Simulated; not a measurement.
The mendelevium ion Md97+, configuration [He] 2s2.

Method: scalar-relativistic Kohn-Sham, LB94 model potential, spin-polarised, spherical densities, finite nucleus; Fermi nuclear charge, rms radius 5.89 fm (estimated from 0.836 A^(1/3) + 0.57 fm); computed with a radial shooting solver on a logarithmic mesh with Libxc functionals.

Energy parts (hartree):
kinetic: 21676.0893
electron-nucleus: -36977.9957
Hartree: 311.9286
(The LB94 potential has no energy functional, so no total or exchange-correlation energy is given.)

Orbitals (lengths in bohr, moments of r in powers of bohr; <r^-3> diverges for s and p1/2):
| orbital | occ. | eigenvalue (hartree) | <r^-3> |
|---|---|---|---|
| 1s | 2 | -5924.911 | - |
| 2s | 2 | -1512.269 | - |

The highest occupied level is 2s at -41151 eV. For comparison, the ionisation energy in NIST's Atomic Spectra Database is 41000 eV (theoretical). In exact Kohn-Sham theory the highest level is minus the ionisation energy, but local and semilocal functionals leave it too shallow, through self-interaction and a potential that decays too fast; potentials with the right tail come closer.

Beside tabulated values, note that scalar-relativistic runs lack spin-orbit coupling.

Timing: the calculation behind this took 0.06 s of wall time on one thread (processor not recorded).
